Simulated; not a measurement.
Dispersion coefficients C6 (hartree bohr^6) between ground-configuration atoms and ions, from the Casimir-Polder integral (3/pi) of alpha_A(iw) alpha_B(iw). All-electron calculation, scalar-relativistic Kohn-Sham, exchange-only LDA, spin-polarised, spherical densities, finite nucleus; open shells are filled with parallel spins first; Fermi nuclear charge, rms radius of each element as measured or else 0.836 A^(1/3) + 0.57 fm. Program: a radial shooting solver on a logarithmic mesh with Libxc functionals. Response by self-consistent Sternheimer equations with the Hartree and adiabatic exchange-only LDA kernel, the relativistic mass of each level held fixed and spin-orbit coupling left out. For heavy and open-shell atoms this level of theory can miss by tens of per cent.

\begin{tabular}{lrrrrrrr}
C6 & Zn & Zn+ & Zn2+ & Zn3+ & Zn4+ & Zn5+ & Zn6+ \\ \hline
Zn & 285.9 &  &  &  &  &  &  \\
Zn+ & 142.3 & 72.61 &  &  &  &  &  \\
Zn2+ & 39.65 & 22.00 & 8.552 &  &  &  &  \\
Zn3+ & 23.15 & 13.24 & 5.592 & 3.769 &  &  &  \\
Zn4+ & 15.09 & 8.823 & 3.940 & 2.713 & 1.986 &  &  \\
Zn5+ & 10.70 & 6.350 & 2.944 & 2.058 & 1.524 & 1.180 &  \\
Zn6+ & 8.121 & 4.864 & 2.309 & 1.631 & 1.217 & 0.9480 & 0.7649 \\
\end{tabular}

Static polarisabilities (bohr^3): Zn ([Ar] 3d10 4s2) 39.14, Zn+ ([Ar] 3d10 4s1) 17.08, Zn2+ ([Ar] 3d10) 3.143, Zn3+ ([Ar] 3d9) 1.638, Zn4+ ([Ar] 3d8) 0.9972, Zn5+ ([Ar] 3d7) 0.6773, Zn6+ ([Ar] 3d6) 0.5005. The combination rule 2 Ca Cb / ((alpha_b/alpha_a) Ca + (alpha_a/alpha_b) Cb) gives 21.13 for Zn-Zn3+, against 23.15 from the integral.

Run times: 7 timed runs behind this took 0.57 to 0.7 s of wall time each (median 0.59 s), on one thread (processor not recorded).
